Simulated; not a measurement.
Reactions of CH$_{6}$ClNOSi (`CO[SiH](N)Cl`).

Calculated with an electronic-structure code (gas phase, PBE0-D4/def2-TZVP geometries, no zero-point term in ΔE). CBS: MP2 limit from def2 TZ/QZ plus the TZ coupled-cluster correction, frozen cores. This one scheme is used for every species. Functionals use def2-TZVPP. def2 core potentials past Kr. For Br, Hf outer-core shells are correlated without core-valence functions, which leaves a few kJ/mol of doubt a bond. Scalar relativity is left out up to krypton. Each species was taken in one conformer, which may not be the lowest.

```csv
reaction,CCSD(T)/CBS(def2) (kJ/mol)
`CO[SiH](N)Cl` + `BOCF` → `CO[SiH2]Cl` + `NBOCF`,-52
`CO[SiH](N)Cl` → `N[SiH](O)CCl`,78
`CO[SiH](N)Cl` + `[SiH3]OB(S)S` → `CO[SiH](Cl)O[SiH3]` + `NB(S)S`,-47
`CO[SiH](N)Cl` + NH₃ → `CO[SiH](N)N` + HCl,?
`CO[SiH](N)Cl` → `C[Si](N)(O)Cl`,?
`CO[SiH](N)Cl` + `N[Si@H](O)O[Si@@H](N)O` → `N[Si@H](Cl)O[Si@@H](N)O` + `CO[SiH](N)O`,5
`CO[SiH](N)Cl` + `[F][Hf]([F])([F])[Br]` → `CO[SiH](N)Br` + `[F][Hf]([F])([F])[Cl]`,4
`CO[SiH](N)Cl` → `CON` + `[SiH]Cl`,?
`CO[SiH](N)Cl` + `O[Si@H](Cl)[Si@@H](O)F` → `N[SiH](F)Cl` + `CO[Si@@H](O)[Si@@H](O)Cl`,3
```

(1) Fill in the missing values. (Estimate.)

Largest T1 diagnostic: 0.016, for `[F][Hf]([F])([F])[Cl]`.

Answers

(1) The program gave: `CO[SiH](N)Cl` + NH₃ → `CO[SiH](N)N` + HCl: +42.8 kJ/mol; `CO[SiH](N)Cl` → `C[Si](N)(O)Cl`: -111.1 kJ/mol; `CO[SiH](N)Cl` → `CON` + `[SiH]Cl`: +590.8 kJ/mol.

Wall-clock times of runs on species here (2 to 15 atoms): PBE0-D4/def2-TZVPP single point (23 runs), 0.2 to 15 s each on 2 to 4 threads, plus one NVIDIA H100 GPU for 5 of the runs; PBE0-D4/def2-TZVP vibrational analysis (14 runs), 1.5 s to 3.6 min each on 2 to 4 threads. They ran on various AMD EPYC and Arm Neoverse processors (where recorded). Some hosts and some GPUs were shared with other jobs. The program was a development build.
